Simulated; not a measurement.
Input:

Input:
```yaml
crystal:
  periodic: [false, false, false]
  atoms:
    - {symbol: C, position_ang: [-0.76620736, 0.74042944, 0.67423054]}
    - {symbol: C, position_ang: [0.14821181, 0.33594773, -0.16934856]}
    - {symbol: O, position_ang: [0.52424157, -0.95057406, -0.42524233]}
    - {symbol: H, position_ang: [-1.20617544, 1.65582318, 1.02155770]}
    - {symbol: H, position_ang: [0.72267381, 1.03371630, -0.77663788]}
    - {symbol: H, position_ang: [-0.00245760, -1.54321003, 0.12772692]}
basis:
  gaussian:
    orbitals: def2-TZVPD
hamiltonian:
  xc: {name: wB97M-V}
magnetization: {spin_polarized: true, initial_magnetization: 1}
output: {forces: true}
```

Which total energy does the run end on?

-153.12585 Eh (wB97M-V/def2-TZVPD). The basis has 141 functions.

It need not be the lowest isomer of its formula.
